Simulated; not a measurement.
Exchange energies: the exact (Fock) value of the Kohn-Sham orbitals and density-functional approximations, as 100 (|E| - |E exact|)/|E exact|, negative where the magnitude is too small. Species: Mc [Rn] 5f14 6d10 7s2 7p3; He [He]; Cs+ [Xe]; Sb4+ [Kr] 4d10 5s1; Be2+ [He]. Method: non-relativistic Kohn-Sham, PBE, spin-polarised, spherical densities, point nucleus; computed with a radial shooting solver on a logarithmic mesh with Libxc functionals. Every spin shell is full or empty, so the densities are truly spherical. Functionals are evaluated on that one density, not self-consistently.

\begin{tabular}{lrrrrr}
functional & Mc & He & Cs+ & Sb4+ & Be2+ \\ \hline
exact (hartree) & -620.459 & -1.01337 & -183.955 & -162.684 & -2.26464 \\
LDA & -3.26 & -13.63 & -4.69 & -4.86 & -14.00 \\
PBE & -0.36 & -0.82 & -0.44 & -0.45 & -1.58 \\
PBEsol & -1.59 & -5.35 & -2.21 & -2.28 & -5.95 \\
revPBE & -0.30 & +0.66 & -0.31 & -0.31 & -0.12 \\
RPBE & -0.28 & +0.93 & -0.26 & -0.26 & +0.12 \\
PW91 & 0.00 & -0.51 & -0.02 & -0.04 & -1.28 \\
PW86 & -0.54 & +1.12 & -0.25 & -0.23 & +0.24 \\
SOGGA & -1.59 & -5.56 & -2.22 & -2.30 & -6.17 \\
B86b & -0.07 & +0.16 & -0.03 & -0.03 & -0.62 \\
EV93 & -0.63 & +5.36 & -0.39 & -0.31 & +4.35 \\
revTPSS & -0.90 & +0.58 & -0.95 & -0.94 & +0.21 \\
r2SCAN & -0.29 & +0.68 & -0.14 & -0.12 & +0.26 \\
MS2 & -0.72 & +0.90 & -0.62 & -0.61 & +0.35 \\
MVS & -0.01 & +0.74 & +0.05 & +0.07 & +0.29 \\
\end{tabular}

Cost: 5 timed runs behind this took 0.12 to 0.55 s of wall time each (median 0.3 s), on one thread (processor not recorded).
